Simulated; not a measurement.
Values are calculated unless marked as measured or tabulated.
How relativity changes the ionisation of the americium ion Am3+ ([Rn] 5f6) to Am4+ ([Rn] 5f5). Spin-unpolarised spherical Kohn-Sham, PBE, point nucleus unless stated (finite: rms radius 5.9048 fm), a radial shooting solver on a logarithmic mesh with Libxc functionals. A level marked "c x" has the speed of light scaled by that factor and shares open shells by 2j + 1; other Dirac levels either fill j = l - 1/2 first or share by 2j + 1.

[
 {"level": "non-rel.", "E(Am3+) (hartree)": "-27698.4393", "E(Am4+) (hartree)": "-27696.8112", "IE (eV)": "44.300", "HOMO": "5f", "<r> HOMO (bohr)": "1.143"},
 {"level": "scalar-rel.", "E(Am3+) (hartree)": "-30388.9188", "E(Am4+) (hartree)": "-30387.5579", "IE (eV)": "37.031", "HOMO": "5f", "<r> HOMO (bohr)": "1.243"},
 {"level": "scalar-rel., finite nucleus", "E(Am3+) (hartree)": "-30364.5857", "E(Am4+) (hartree)": "-30363.2243", "IE (eV)": "37.044", "HOMO": "5f", "<r> HOMO (bohr)": "1.243"},
 {"level": "Dirac, 2j+1 shares", "E(Am3+) (hartree)": "-30519.4207", "E(Am4+) (hartree)": "-30518.0722", "IE (eV)": "36.694", "HOMO": "5f7/2", "<r> HOMO (bohr)": "1.263"},
 {"level": "Dirac, low j first", "E(Am3+) (hartree)": "-30519.5807", "E(Am4+) (hartree)": "-30518.2167", "IE (eV)": "37.116", "HOMO": "5f5/2", "<r> HOMO (bohr)": "1.237"},
 {"level": "Dirac, 2j+1 shares, finite nucleus", "E(Am3+) (hartree)": "-30494.5460", "E(Am4+) (hartree)": "-30493.1969", "IE (eV)": "36.710", "HOMO": "5f7/2", "<r> HOMO (bohr)": "1.263"},
 {"level": "Dirac, c x 10", "E(Am3+) (hartree)": "-27719.8843", "E(Am4+) (hartree)": "-27718.2591", "IE (eV)": "44.224", "HOMO": "5f7/2", "<r> HOMO (bohr)": "1.144"},
 {"level": "Dirac, c x 100", "E(Am3+) (hartree)": "-27698.6532", "E(Am4+) (hartree)": "-27697.0253", "IE (eV)": "44.300", "HOMO": "5f7/2", "<r> HOMO (bohr)": "1.143"}
]

NIST Atomic Spectra Database: 36.8 eV (semi-empirical). The relativistic part of the total energy of Am3+ is -2796 hartree (Dirac, 2j+1 shares, finite nucleus), 10 % of the non-relativistic value. Spin polarisation and multiplet splitting of open shells are left out at every level.

Beside tabulated values, note that relativity, absent from the non-relativistic runs, is large for the heavy elements, and spin-unpolarised runs miss the spin-polarisation part of the exchange energy of open shells, and scalar-relativistic runs lack spin-orbit coupling.

Timing: 16 timed runs behind this needed 0.14 to 0.22 s of wall time each (median 0.21 s), on one thread (processor not recorded).
